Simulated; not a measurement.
`F[C@@H]1CCO[C@H]1F` + H₂ → `FC1CCOC1` + H–F at 500 K and 1 bar (hydrogenolysis of a C–F bond).

Calculated with an electronic-structure code (gas phase, PBE0-D4/def2-TZVP geometries, no zero-point term in ΔE). CCSD(T)/CBS adds triple-zeta CCSD(T) − MP2 to the extrapolated MP2 energy (def2 sets, frozen cores). This one scheme is used for every species.

```csv
species,CCSD(T)/CBS energy (Eh),H − E (kJ/mol),S (J/(mol·K))
`F[C@@H]1CCO[C@H]1F`,-430.56713,312.7,395.5
H₂,-1.17544,41.0,145.5
`FC1CCOC1`,-331.36979,328.1,375.3
H–F,-100.39570,39.4,188.7
```

H − E and S are ideal-gas, rigid-rotor, harmonic terms from PBE0-D4/def2-TZVP, for one conformer and one mirror image of each species. For small species the MP2-based limit differs from directly extrapolated CCSD(T) by up to some mEh (0.8 for H₂); such offsets cancel only in part. 1 Eh = 2625.50 kJ/mol, R = 8.31446 J/(mol·K).

**Question.** By hand: ΔE, ΔH, ΔS and ΔG.

**Answer.** ΔE = (-331.36979) + (-100.39570) − (-430.56713) − (-1.17544) = -0.02292 Eh = -60.2 kJ/mol. Δ(H − E) = 328.1 + 39.4 − 312.7 − 41.0 = 13.8, so ΔH = -46.4 kJ/mol. ΔS = 375.3 + 188.7 − 395.5 − 145.5 = 23.0 J/(mol·K). ΔG = -46.4 − 500 × (23.0)/1000 = -57.9 kJ/mol.

**Question.** By hand: the equilibrium constant, and the temperature at which ΔG would vanish if ΔH and ΔS stayed fixed.

**Answer.** log₁₀ K = −ΔG/(RT ln 10) = 6.0. ΔH and −TΔS have one sign here, so there is no such temperature.

ΔH outweighs TΔS. A doubt of 5 kJ/mol in ΔE shifts log₁₀ K by 0.5 here. Other conformers and mirror images would add mixing entropy, several J/(mol·K) or more a flexible species. These are equilibria of isolated gas molecules and say nothing of rates. Largest T1 diagnostic: 0.012 (customary marks: 0.02 for closed shells, 0.045 for open ones).

Wall times of runs on species here (2 to 13 atoms): PBE0-D4/def2-TZVP relaxation (4 runs), 0.15 to 47 s each; PBE0-D4/def2-TZVP vibrational analysis (4 runs), 0.15 s to 4.8 min each. They ran on 2 to 4 threads of AMD EPYC 7R43 or AMD EPYC 9R45 (where recorded). Some hosts were shared with other jobs. The program was a development build.
